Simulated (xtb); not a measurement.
Someone meant to run GFN2-xTB run with xtb on F6Pt, triplet, at a GFN2-xTB geometry (such geometries of metal compounds can be far from the true shape).

xtb was given this input:
```
$ xtb mol.xyz --gfn 2 --chrg 0 --uhf 2 --iterations 3 --json

# file mol.xyz
7

Pt     0.00000000    -0.00000000    -0.00000000
F     -0.77525768     1.68750258    -0.26895888
F      1.51441387     0.81531248     0.75022963
F      0.79155193     0.09289196    -1.69877748
F     -0.79155193    -0.09289196     1.69877748
F     -1.51441387    -0.81531248    -0.75022963
F      0.77525768    -1.68750258     0.26895888
```

It wrote (shortened):

```
 iter      E             dE          RMSdq      gap      omega  full diag
   1    -32.5202834 -0.325203E+02  0.110E+01    4.55       0.0  T
   2    -32.7787033 -0.258420E+00  0.507E+00    4.01       1.0  T
   3    -32.8512551 -0.725518E-01  0.179E+00    4.39       1.0  T

   *** convergence criteria cannot be satisfied within 3 iterations ***

         #    Occupation            Energy/Eh            Energy/eV
      -------------------------------------------------------------
         1        2.0000           -0.9303532             -25.3162
       ...           ...                  ...                  ...
        21        2.0000           -0.5694251             -15.4948
        22        2.0000           -0.5685592             -15.4713
        23        2.0000           -0.5685592             -15.4713
        24        2.0000           -0.5685592             -15.4713
        25        1.3333           -0.5314167             -14.4606
        26        1.3333           -0.5314167             -14.4606
ERROR STOP

Error termination. Backtrace:
        27        1.3333           -0.5314167             -14.4606 (HOMO)
        28                         -0.3701759             -10.0730 (LUMO)
        29                         -0.3701759             -10.0730
        30                          0.4680701              12.7368
        31                          0.6275749              17.0772
        32                          0.6275749              17.0772
        33                          0.6275749              17.0772
      -------------------------------------------------------------
                  HL-Gap            0.1612408 Eh            4.3876 eV
             Fermi-level           -0.4914357 Eh          -13.3726 eV

 transition dipole moment (au) for excitation:          26          27
     X       Y       Z
  -0.0000   0.0000  -0.0000  total (au/Debye):    0.000   0.000
 dE (eV)             :    0.000
 oscillator strength :  0.49056E-37

########################################################################
[ERROR] Program stopped due to fatal error
-3- Single point calculation terminated
-2- xtb_calculator_singlepoint: Electronic structure method terminated
-1- scf: Self consistent charge iterator did not converge
########################################################################

abnormal termination of xtb
```

Task: What went wrong, and how is it mended?

Result: --iterations 3 is too few SCF cycles. The run doesn't converge: `-1- scf: Self consistent charge iterator did not converge`. Mend: leave the default.
```diff
-$ xtb mol.xyz --gfn 2 --chrg 0 --uhf 2 --iterations 3 --json
+$ xtb mol.xyz --gfn 2 --chrg 0 --uhf 2 --json
```
The mended run converges to -32.84490 Eh.
